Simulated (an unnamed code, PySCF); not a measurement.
C₆H₁₃, doublet, at a GFN2-xTB geometry. Base run: CASSCF(5,5)/STO-3G (PySCF).

PySCF was given this input:
```python
from pyscf import gto, scf, mcscf
import numpy

mol = gto.Mole()
mol.atom = '''
    C    -2.214453    0.797938    0.125554
    C    -1.754177   -0.562609   -0.435624
    C    -0.329035   -0.556043   -0.829787
    C     0.749883   -1.067623    0.042241
    C     1.964998   -0.129436    0.109949
    C     1.615546    1.199133    0.767059
    H    -1.644467    1.049077    1.016462
    H    -2.064179    1.580486   -0.614414
    H    -3.270221    0.761414    0.384630
    H    -1.927905   -1.325603    0.327394
    H    -2.381594   -0.793404   -1.302833
    H    -0.054883   -0.103470   -1.768339
    H     0.362829   -1.240506    1.049880
    H     1.108415   -2.038932   -0.334800
    H     2.333084    0.050130   -0.902331
    H     2.762740   -0.617636    0.674385
    H     0.824595    1.696064    0.210296
    H     1.270787    1.040953    1.787052
    H     2.484228    1.853274    0.796267
'''
mol.basis = 'sto-3g'
mol.charge = 0
mol.spin = 1
mol.verbose = 4
mol.build()

mf = scf.ROHF(mol)
mf.kernel()
mc = mcscf.CASSCF(mf, 5, 5)
mc.fix_spin_(ss=0.75)
mc.kernel()
occ = numpy.linalg.eigvalsh(mc.fcisolver.make_rdm1(mc.ci, mc.ncas, mc.nelecas))[::-1]
ss = mc.fcisolver.spin_square(mc.ci, mc.ncas, mc.nelecas)[0]
print('natural occupations', occ.round(4), ' <S^2>', round(ss, 4))
```

Programs used: unnamed code, PySCF; a row that names a program was run with it.

Each row names what was changed in the base input (with any setting that the change needs).

```csv
change,ΔE vs base (kcal/mol),natural occupations,<S^2> of the state
base,0.000,1.98 1.98 1.00 0.02 0.02,0.75
"active space = 3 electrons, 3 orbitals",11.32,1.98 1.00 0.02,0.75
orbitals = fixed (CASCI); correction = SC-NEVPT2,-167.1,2.00 2.00 1.00 0.00 0.00,0.75
state_average = 2 states,___,-,-
"code = unnamed; correction = SC-NEVPT2, all electrons",-170.4,-,-
"active space = 7 electrons, 9 orbitals",___,___,0.75
"active space = 5 electrons, 4 orbitals",10.25,2.00 1.98 1.00 0.02,0.75
"active space = 3 electrons, 5 orbitals",10.74,1.98 1.00 0.02 0.00 0.00,0.75
code = unnamed,0.026,-,-
correction = SC-NEVPT2,-170.4,1.98 1.98 1.00 0.02 0.02,0.75
orbitals = fixed (CASCI),___,2.00 2.00 1.00 0.00 0.00,0.75
```

Question: Complete the blanks.

Answer: 
- state_average = 2 states, ΔE vs base (kcal/mol): 2.83
- active space = 7 electrons, 9 orbitals, ΔE vs base (kcal/mol): -15.77
- active space = 7 electrons, 9 orbitals, natural occupations: 1.98 1.98 1.98 1.00 0.02 0.02 0.02 0.00 0.00
- orbitals = fixed (CASCI), ΔE vs base (kcal/mol): 19.51

Active orbitals are taken around the Fermi level unless the row says otherwise; CASSCF can end in different local minima, and two programs can end on different orbitals. State-averaged rows give the lowest state.

Open shells are given as the SCF converged; they aren't shown to be the lowest states, and a large step between rows can be another state.
